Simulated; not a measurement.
Ideal-gas functions of `C=C(Cl)Br` at 500 K and 1 bar, from a frequency run at PBE0-D4/def2-TZVP.

Molar mass 141.4 g/mol, point group Cs (symmetry number 1), electronic degeneracy 1, moments of inertia 72.054, 241.399, 313.453 u Å². Harmonic wavenumbers (cm⁻¹, unscaled): 244, 345, 457, 546, 695, 773, 908, 1093, 1399, 1677, 3184, 3283.

Use S(trans) = R[1.5 ln M + 2.5 ln T − 1.1517]; rotational temperatures θ = 24.2544 K / I; S(rot) = R[ln(√π/σ · √(T³/θAθBθC)) + 1.5]; for each mode x = 1.438777 ν̃/T, S = R[x/(eˣ − 1) − ln(1 − e⁻ˣ)] and H = RT x/(eˣ − 1); 1 cm⁻¹ = 0.0119627 kJ/mol; R = 8.31446 J/(mol·K).

Q: By hand: the entropy, in J/(mol·K).

A: Translation 181.4. Rotation: θ = 0.3366, 0.1005, 0.0774 K, giving 119.5. Vibration, mode by mode: 11.42, 8.71, 6.61, 5.36, 3.81, 3.19, 2.35, 1.54, 0.76, 0.39, 0.01, 0.01, in all 44.2. Electronic 0.0. Sum 345.1 J/(mol·K).

Q: By hand: H − E and G − E in kJ/mol, counted from the electronic energy.

A: Zero-point energy ½ × 14604 × 0.0119627 = 87.4; thermal vibration 13.4; translation, rotation and pV give 4 RT = 16.6. H − E = 117.4 kJ/mol, and G − E = 117.4 − 500 × 345.1/1000 = -55.2 kJ/mol.

Vibration gives 13 % of the entropy.

Wall-clock times of runs on this molecule (6 atoms): PBE0-D4/def2-TZVP relaxation, 13 s; PBE0-D4/def2-TZVP vibrational analysis, 54 s. They ran on 2 threads (processor not recorded). The program was a development build.
